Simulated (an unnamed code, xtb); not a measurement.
One start relaxed at several levels (xtb for GFN2-xTB, else the unnamed code in def2-TZVP; the unnamed code runs restricted): Mg2F4, start arrangement: two intended bridges, planar ring.

```xyz
6

Mg    -0.4589    -0.9728    -1.0239
Mg     0.4589     0.9728     1.0239
F     -1.0708    -2.2698    -2.3891
F      1.0708     2.2698     2.3891
F     -0.0812     1.1320    -1.0390
F      0.0812    -1.1320     1.0390
```
Charge 0, spin multiplicity 1.

The start has about D2h symmetry, which a relaxation tends to keep; saddle points are then followed down their imaginary modes, and whether a run stops on one can hang on numerical noise. Bonds are judged by distance (1.2 times the sum of covalent radii, 1.32 for bridging hydrogen, 1.5 where pieces are held stiffly; atoms across a flat four-ring of two O, N, S or halogen bridges, and doubly bridged s-block atoms, are not joined).

```json
[
 {"level": "GFN2-xTB", "first stationary point": "saddle of order 2, 73i, 33i cm⁻¹", "lowering from it (kcal/mol)": "3.1", "final structure": "network as at the start; three-dimensional, 6 bonds (2 F with 1 neighbour, 2 F with 2 neighbours, 2 Mg with 3 neighbours)", "point group": "C2h", "F–Mg bonds (Å)": "1.715 to 1.867", "lowest mode (cm⁻¹)": "36", "rough cost (core-s, shared machine)": "-"},
 {"level": "B3LYP (VWN5)-D3(BJ)", "first stationary point": "minimum", "lowering from it (kcal/mol)": "0.0", "final structure": "___", "point group": "___", "F–Mg bonds (Å)": "___", "lowest mode (cm⁻¹)": "54", "rough cost (core-s, shared machine)": "100"}
]
```

### Question
Estimate the withheld B3LYP (VWN5)-D3(BJ) entries.

### Answer

- B3LYP (VWN5)-D3(BJ), final structure: network as at the start; planar, 6 bonds (2 F with 1 neighbour, 2 F with 2 neighbours, 2 Mg with 3 neighbours)
- B3LYP (VWN5)-D3(BJ), point group: D2h
- B3LYP (VWN5)-D3(BJ), F–Mg bonds (Å): 1.753 to 1.904
